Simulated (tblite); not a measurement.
Compound: C5H7O3S (charge -1).
SMILES: `C#CC(C)(C)S(=O)(=O)[O-]`

Method: GFN2-xTB as coded in tblite; computed harmonic values from a numerical Hessian at the method's own geometry, unscaled. Errors from tens to a few hundred cm⁻¹ against measured bands are possible.

Harmonic wavenumbers (cm⁻¹): 66.4, 101.5, 149.3, 161.7, 171.2, 185.2, 236.9, 285.0, 321.0, 357.2, 366.2, 468.7, 485.2, 495.4, 497.9, 591.4, 653.2, 654.5, 828.4, 974.3, 978.3, 994.3, 1010.8, 1140.3, 1143.1, 1157.0, 1214.6, 1273.4, 1375.2, 1389.9, 1466.4, 1475.8, 1490.6, 1500.1, 2268.2, 2944.5, 2949.7, 3026.0, 3030.9, 3035.1, 3037.2, 3383.7.

A = 2025, B = 1376, C = 1228 MHz; mass 147.012 u (most abundant isotopes); point group Cs, symmetry number 1.

Q: Zero-point energy?

A: ½Σν̃ = 24668 cm⁻¹ = 70.53 kcal/mol.

Q: What is S at 273.15 K and 1 bar for an ideal gas of classical rigid rotors and harmonic oscillators?

A: Translation 40.46, rotation 28.67, vibration 26.65: S = 95.8 cal/(mol K).

Q: And Cp and H(273.15 K) − H(0)?

A: Cp = 37.31 cal/(mol K), of which vibrations give 29.36 (their classical limit is 42 R = 83.5); H(273.15 K) − H(0) = 6.27 kcal/mol without the zero-point energy, 4.10 from vibrations.

Q: What must be added to the electronic energy to get the Gibbs energy at 273.15 K and 1 bar?

A: ZPE + [H(273.15 K) − H(0)] − T·S = 70.53 + 6.27 − 26.16 = 50.64 kcal/mol.

Q: Blend soft modes into free rotors: weight 1/[1 + (100 cm⁻¹/ν̃)⁴] for the oscillator and the rest for a rotor with moment μB/(μ + B), μ = h/(8π²ν), B = 10⁻⁴⁴ kg m². What vibrational entropy results?

A: 25.64 cal/(mol K) in place of 26.65, which changes −T·S at 273.15 K by +0.28 kcal/mol.

Q: How do the functions run with temperature in this model?

A: 
| T (K) | S (cal/(mol K)) | Cp (cal/(mol K)) | H − H(0) (kcal/mol) | G − H(0) (kcal/mol) | ln q(vib) |
| --- | --- | --- | --- | --- | --- |
| 50 | 57.5 | 12.2 | 0.46 | -2.41 | 0.25 |
| 100 | 68.2 | 19.3 | 1.26 | -5.56 | 1.21 |
| 298.15 | 99.1 | 39.4 | 7.23 | -22.33 | 6.55 |
| 373.15 | 108.6 | 45.3 | 10.41 | -30.12 | 8.59 |
| 500 | 123.1 | 53.5 | 16.70 | -44.84 | 11.92 |
| 750 | 147.0 | 64.6 | 31.57 | -78.71 | 17.98 |
| 1000 | 166.7 | 71.8 | 48.68 | -117.99 | 23.40 |

q(vib) and H(0) count from the zero-point level.

Hindered rotation and anharmonicity are outside this model.

Shape of the structure used: `[CH:1]#[C:2][C:3]([CH3:4])([CH3:5])[S:6](=[O:7])(=[O:8])[O-:9]`: C2–C3–S6–O7 61°.

The GFN2-xTB harmonic vibrations run behind this (16 atoms in its input) needed 0.58 s on one thread of Arm Neoverse V1. The host was shared with other jobs, which can slow a run.
